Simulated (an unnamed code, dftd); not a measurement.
System: H2BO, charge 0, doublet. H2BO (SMILES [BH]O, doublet).
B3LYP-D3(BJ)/def2-TZVP minimum from the unnamed code:
```xyz
4

B     -0.4730    -0.6229     0.1195
H     -1.3395    -0.8031    -0.6929
O      0.4179     0.3657     0.0926
H      0.3614     0.9919    -0.6451
```
Charge 0, spin multiplicity 2.

Quantity: enthalpy of formation at 298 K (by atomisation, with harmonic B3LYP-D3(BJ) thermal terms and the atoms' measured values of the G2/97 table; no spin-orbit terms), in kcal/mol. UHF or UKS for unpaired electrons; spin-orbit terms are left out. Correlated methods leave the cores frozen. Rows without X2C or -DK are non-relativistic. CBS(X,Y): correlation extrapolated as X^-3, Hartree-Fock from the larger set (Q,5: extrapolated as (X+1)exp(-9√X)). A bracket is a step between two methods taken in the basis named. The functionals are non-relativistic, so their misses hold any scalar relativity. 'core' is core correlation in cc-pwCVTZ, 'X2C' scalar relativity in cc-pVTZ-DK, both at CCSD(T). For partners of very few electrons the exact lower level stands in for a higher one.

```csv
level,program,enthalpy of formation at 298 K (kcal/mol),difference against the last row
PBE0-D3(BJ)/def2-TZVPD,unnamed code + dftd3,-12.6,-1.3
PBE0-D4/def2-TZVPD,unnamed code + dftd4,-12.5,-1.2
CAM-B3LYP/def2-TZVPD,unnamed code,-15.2,-3.9
CCSD/cc-pVQZ,unnamed code,-2.3,9.0
CCSDT(Q)/cc-pVDZ,unnamed code,16.0,27.3
CCSDTQ/cc-pVDZ,unnamed code,16.0,27.3
"CCSD(T)/CBS(cc-pVQZ,cc-pV5Z) + [CCSDT(Q) - CCSD(T)]/cc-pVTZ + core + X2C",unnamed code,-11.3,0.0
"CCSD(T)/CBS(cc-pVQZ,cc-pV5Z) + [CCSDT(Q) - CCSD(T)]/cc-pVTZ + [CCSDTQ - CCSDT(Q)]/cc-pVDZ + core + X2C",unnamed code,-11.3,0.0
```
